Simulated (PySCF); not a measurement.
Isomers C₅H₄F₂O₂:

A. `CC1=C(C=O)OC1(F)F`
B. SMILES C1O[C@@H](C=O)C(F)=C1F
C. SMILES C(F)(F)Oc1ccco1

Spectrum 1. 1H NMR (300 MHz, computed): δ 9.98 (m, 1H), 5.17 (m, 1H), 5.04 (m, 1H), 4.86 (m, 1H). 13C{1H} NMR (computed): δ 203.7 (CH), 146.9 (C), 140.8 (C), 87.4 (CH), 72.5 (CH2).

Spectrum 2. 1H NMR (300 MHz, computed): δ 7.30 (m, 1H), 7.06 (m, 1H), 6.74 (m, 1H), 5.90 (m, 1H). 13C{1H} NMR (computed): δ 162.1 (C), 137.9 (CH), 121.3 (CH), 119.2 (CH), 93.1 (CH).

Spectrum 3. 1H NMR (300 MHz, computed): δ 9.84 (s, 1H), 2.31 (s, 3H). 13C{1H} NMR (computed): δ 187.6 (CH), 164.9 (C), 143.8 (C), 128.2 (C), 11.1 (CH3).

[PySCF 2.14: NMR shieldings at PBE0/pcSseg-1/GIAO; GFN2-xTB structure; rapidly exchanging positions averaged; relativity neglected; single conformer; in vacuum]

Chemical shifts δ = σref − σ; 1H (σref 31.72) and 13C (σref 186.93) vs TMS, all at this level. Splittings of carbon signals by F and P are missing where no couplings were computed. Where no couplings were computed, multiplicities follow the n + 1 count of equivalent neighbours, and m marks all less simple cases (inequivalent or close neighbours, rings, F or P nearby). Shifts are as computed. Against solution values, carbons near 30 ppm lie about +3 ppm off and those near 130 ppm about +5 ppm. Of 1211 compounds with measured shifts, 218 miss one by over three times the rms of a fit or turn the order of signals round; such compounds aren't used in these exercises.

Problem. Which spectrum belongs to which compound?

Solution. 1–B, 2–C, 3–A.

- Spectrum 1 (B): 5 13C signals; δC 203.7 is an aldehyde carbonyl carbon; δC 146.9 is a fully substituted alkene carbon.
- Spectrum 2 (C): 5 13C signals; δC 162.1 is an aromatic carbon bearing oxygen; δC 121.3 is an sp3 CH bonded to 2 F and O.
- Spectrum 3 (A): 5 13C signals; δC 187.6 is an aldehyde carbonyl carbon; δC 164.9 is an alkene carbon bearing oxygen.

Timing: 3 timed runs behind this (PBE0/pcSseg-1 NMR shielding; inputs of 13 atoms) needed 22 s to 1.8 min of wall time each, on one thread of Arm Neoverse V2 or Intel Xeon at 2.5 GHz (where recorded). Some hosts were shared with other jobs.
